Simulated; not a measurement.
Ti(NCO)4 (TiC4N4O4). Total charge 0; singlet. Geometry PBE-D4/def2-SVP.

```xyz
13

Ti    0.0034   -0.0044    0.0051
N    -1.5212    1.0726   -0.1648
C    -2.5087    1.7850   -0.2770
O    -3.4612    2.4710   -0.3849
N     1.3530    0.6431   -1.1229
C     2.2265    1.0720   -1.8634
O     3.0690    1.4850   -2.5769
N    -0.4201   -1.7662   -0.4748
C    -0.6940   -2.9105   -0.8077
O    -0.9581   -4.0141   -1.1266
N     0.6007    0.0342    1.7814
C     0.9744    0.0556    2.9454
O     1.3363    0.0767    4.0671
```

B3LYP takes the VWN-RPA correlation. Single mean-field runs in def2-TZVP are fitted with def2-universal-jkfit.

Problem. Estimate the orbital energies around the gap (eV) with LDA (SPW92)/def2-TZVP, PBE-D4/def2-TZVP, B3LYP-D4/def2-TZVP, PBE0-D4/def2-SVP, PBE0-D4/def2-TZVP.

Solution. 
```
orbital  LDA (SPW92)/def2-TZVP  PBE-D4/def2-TZVP  B3LYP-D4/def2-TZVP  PBE0-D4/def2-SVP  PBE0-D4/def2-TZVP
HOMO−13                 -12.11            -11.83              -13.32            -13.60             -13.68
HOMO−12                 -12.11            -11.83              -13.32            -13.60             -13.68
HOMO−11                 -12.11            -11.83              -13.32            -13.60             -13.68
HOMO−10                 -12.04            -11.75              -13.24            -13.52             -13.59
 HOMO−9                 -12.04            -11.75              -13.24            -13.52             -13.59
 HOMO−8                 -12.04            -11.75              -13.24            -13.52             -13.59
 HOMO−7                  -8.94             -8.67               -9.89            -10.04             -10.16
 HOMO−6                  -8.94             -8.67               -9.89            -10.04             -10.16
 HOMO−5                  -8.57             -8.30               -9.49             -9.63              -9.76
 HOMO−4                  -8.57             -8.30               -9.49             -9.62              -9.75
 HOMO−3                  -8.57             -8.29               -9.49             -9.62              -9.75
 HOMO−2                  -7.93             -7.68               -8.78             -8.91              -9.03
 HOMO−1                  -7.93             -7.68               -8.78             -8.91              -9.03
   HOMO                  -7.93             -7.68               -8.78             -8.91              -9.03
   LUMO                  -4.61             -4.34               -3.89             -3.66              -3.70
 LUMO+1                  -4.61             -4.34               -3.89             -3.65              -3.70
 LUMO+2                  -3.65             -3.37               -2.90             -2.60              -2.67
 LUMO+3                  -3.65             -3.37               -2.89             -2.60              -2.67
 LUMO+4                  -3.65             -3.37               -2.89             -2.60              -2.66
 LUMO+5                  -1.16             -1.03               -0.70             -0.32              -0.41
```

Timing: 5 timed runs behind this (inputs of 13 atoms) took 1.8 to 8 s of wall time each (median 2.3 s), on 2 threads of AMD EPYC 7R13, plus one NVIDIA H100 GPU for 4 of the runs. Among them: PBE-D4/def2-TZVP single point, 1.8 s on one NVIDIA H100 GPU, with 2 threads; PBE0-D4/def2-TZVP single point, 2.3 s on one NVIDIA H100 GPU, with 2 threads; B3LYP-D4/def2-TZVP single point, 3.4 s on one NVIDIA H100 GPU, with 2 threads; PBE0-D4/def2-SVP single point, 8 s on 2 threads. Launch command of the longest: `dft run in.yaml --threads 2 --pin off --events-out ev --progress --plain --max-ram 22528MiB --backend cpu`. Each time covers all that its run computed. The hosts and some GPUs were shared, so the times are rough. The program was a development build.
